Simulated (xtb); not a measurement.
C$_{4}$H$_{9}$O$_{2}$ (SMILES COCC(C)[O]), doublet, at a GFN2-xTB geometry.

The xtb input:
```
$ xtb mol.xyz --gfn 2 --uhf 1 --alpb benzene --json

# file mol.xyz
15

C      1.83398910    -0.05855055    -0.51584743
O      1.01366474    -0.97588336     0.14035165
C      0.17203845    -0.38862694     1.06563895
C     -0.92067166     0.49003002     0.28976070
C     -1.82286023    -0.43923206    -0.53159534
O     -0.31173085     1.44111504    -0.39772340
H      1.16581367     0.77483482    -0.87095043
H      2.30969825    -0.56454254    -1.35220486
H      2.57575336     0.38630225     0.15658947
H      0.71290705     0.28270287     1.74358571
H     -0.32942819    -1.18480196     1.61486023
H     -1.50146339     0.93127672     1.13008781
H     -2.55124252     0.16137083    -1.07071367
H     -1.22878006    -0.99088187    -1.25557556
H     -2.34370308    -1.13983724     0.11555395
```

Q: What is the computed total energy (GFN2-xTB with ALPB(benzene) (xtb))?

A: -21.2067 Eh

Q: Give the dipole moment at the level GFN2-xTB with ALPB(benzene).

A: 2.73 D

Q: Estimate the partial charges in atom order that GFN2-xTB with ALPB(benzene) returns for this input.

A: C1 0.02, O2 -0.23, C3 0.07, C4 0.15, C5 -0.13, O6 -0.48, H7 0.14, H8 0.08, H9 0.06, H10 0.05, H11 0.07, H12 0.04, H13 0.05, H14 0.06, H15 0.04
